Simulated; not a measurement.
Neutral barium, configuration [Xe] 6s2 (the NIST ground configuration).

All-electron calculation, Dirac Kohn-Sham, BLYP, spin-unpolarised, spherical densities, point nucleus. Program: a radial shooting solver on a logarithmic mesh with Libxc functionals.

Energy parts (Ry):
total: -16280.0927
kinetic: 17381.1518
electron-nucleus: -39593.1419
Hartree: 6329.7493
exchange-correlation: -397.8518

Orbitals (lengths in bohr, moments of r in powers of bohr):
1s1/2: occ. 2; eigenvalue (Ry) -2736.702; <r^2> 0.0008883
2s1/2: occ. 2; eigenvalue (Ry) -432.3788; <r^2> 0.01415
2p1/2: occ. 2; eigenvalue (Ry) -407.3041; <r^2> 0.01041
2p3/2: occ. 4; eigenvalue (Ry) -379.2342; <r^2> 0.01168
3s1/2: occ. 2; eigenvalue (Ry) -91.23482; <r^2> 0.09735
3p1/2: occ. 2; eigenvalue (Ry) -80.71197; <r^2> 0.09214
3p3/2: occ. 4; eigenvalue (Ry) -75.28777; <r^2> 0.09989
3d3/2: occ. 4; eigenvalue (Ry) -56.82141; <r^2> 0.08262
3d5/2: occ. 6; eigenvalue (Ry) -55.66497; <r^2> 0.08484
4s1/2: occ. 2; eigenvalue (Ry) -17.87292; <r^2> 0.5127
4p1/2: occ. 2; eigenvalue (Ry) -14.04921; <r^2> 0.5528
4p3/2: occ. 4; eigenvalue (Ry) -12.91639; <r^2> 0.5968
4d3/2: occ. 4; eigenvalue (Ry) -6.67313; <r^2> 0.7346
4d5/2: occ. 6; eigenvalue (Ry) -6.48074; <r^2> 0.7532
5s1/2: occ. 2; eigenvalue (Ry) -2.45303; <r^2> 3.020
5p1/2: occ. 2; eigenvalue (Ry) -1.46203; <r^2> 3.953
5p3/2: occ. 4; eigenvalue (Ry) -1.30893; <r^2> 4.337
6s1/2: occ. 2; eigenvalue (Ry) -0.22565; <r^2> 25.85

The highest occupied level is 6s1/2 at -3.070 eV. For comparison, the ionisation energy in NIST's Atomic Spectra Database is 5.212 eV (measured). In exact Kohn-Sham theory the highest level is minus the ionisation energy, but local and semilocal functionals leave it too shallow, through self-interaction and a potential that decays too fast; potentials with the right tail come closer. The density falls to 0.001 e/bohr^3 at r = 5.48 bohr. Summed over all electrons, <r^2> = 96.68 bohr^2, which gives a Langevin (diamagnetic) susceptibility term of -76.6 x 10^-6 cm^3/mol.

Timing: the calculation behind this needed 0.11 s of wall time on one thread (processor not recorded).
